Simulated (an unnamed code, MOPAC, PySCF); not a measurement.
Species: C₄H₉N, charge 0, multiplicity 1. SMILES: NC1CCC1
Structure (B3LYP-D3(BJ)/def2-TZVP (unnamed code) minimum search):
```
C
H 1 1.0993
N 1 1.4551 2 113.56
H 3 1.0149 1 110.51 2 58.97
H 3 1.0149 4 106.76 1 120.23
C 1 1.5449 2 109.58 3 132.19
H 6 1.0901 1 117.93 2 -29.91
H 6 1.0907 7 109.38 1 126.45
C 1 1.5449 2 109.58 3 -132.19
H 9 1.0901 1 117.93 2 29.91
H 9 1.0907 10 109.38 1 -126.45
C 9 1.5490 10 118.20 11 -129.09
H 12 1.0889 9 117.43 10 99.85
H 12 1.0904 13 108.60 9 128.33
```
Charge 0, spin multiplicity 1.

Wanted: vertical ionisation energy to the doublet, in eV. Terms: dispersion terms only where a functional's name holds one; UHF or UKS for open shells; non-relativistic; valence correlation only; no spin-orbit coupling; each state is the SCF solution reached for its charge and spin; 6-31G* and kin with 6d, 5d where marked. Basis-set limits of correlation are two-point, X^-3; Hartree-Fock from the larger set. The bracket is a focal-point correction in the basis named. First-principles rows: single points at B3LYP-D3(BJ) geometries (unnamed code). Semi-empirical rows: differences of heats of formation at the shared geometry for vertical values.

```json
[
 {"species": "charge 1, doublet", "coefficient": "+1", "E at M06-2X/6-31G* (5d) (PySCF), Eh": "-212.10986", "E at wB97X-V/def2-TZVPD (unnamed code), Eh": "-212.24379", "heat of formation at PM3 (MOPAC), kcal/mol": "211.53"},
 {"species": "charge 0, singlet", "coefficient": "-1", "E at M06-2X/6-31G* (5d) (PySCF), Eh": "-212.44632", "E at wB97X-V/def2-TZVPD (unnamed code), Eh": "-212.58375", "heat of formation at PM3 (MOPAC), kcal/mol": "6.58"}
]
```

Coupled cluster (unnamed code) is a level with limits of its own, used here on species with T1 under 0.025 (0.045 for open shells) and stable references: RI-MP2/CBS(aug-cc-pVTZ,aug-cc-pVQZ)+[CCSD(T)-MP2]/aug-cc-pVTZ. Value to compare with, RI-MP2/CBS(aug-cc-pVTZ,aug-cc-pVQZ)+[CCSD(T)-MP2]/aug-cc-pVTZ (unnamed code): 9.44 eV. 1 Eh = 27.2114 eV and 1 eV = 23.0605 kcal/mol.

Task: Compute it at each level from the table, and compare with RI-MP2/CBS(aug-cc-pVTZ,aug-cc-pVQZ)+[CCSD(T)-MP2]/aug-cc-pVTZ (unnamed code).

Result: 
- M06-2X/6-31G* (5d): the sum of coefficient times E is 0.33646 Eh, or 9.156 eV. Result: 9.16 eV. Its difference against RI-MP2/CBS(aug-cc-pVTZ,aug-cc-pVQZ)+[CCSD(T)-MP2]/aug-cc-pVTZ (unnamed code) is -0.28 eV.
- wB97X-V/def2-TZVPD: the sum of coefficient times E is 0.33996 Eh, or 9.251 eV. Result: 9.25 eV. Its difference against RI-MP2/CBS(aug-cc-pVTZ,aug-cc-pVQZ)+[CCSD(T)-MP2]/aug-cc-pVTZ (unnamed code) is -0.19 eV.
- PM3: the sum of coefficient times heat of formation is 204.95 kcal/mol, or 8.89 eV. Its difference against RI-MP2/CBS(aug-cc-pVTZ,aug-cc-pVQZ)+[CCSD(T)-MP2]/aug-cc-pVTZ (unnamed code) is -0.55 eV.
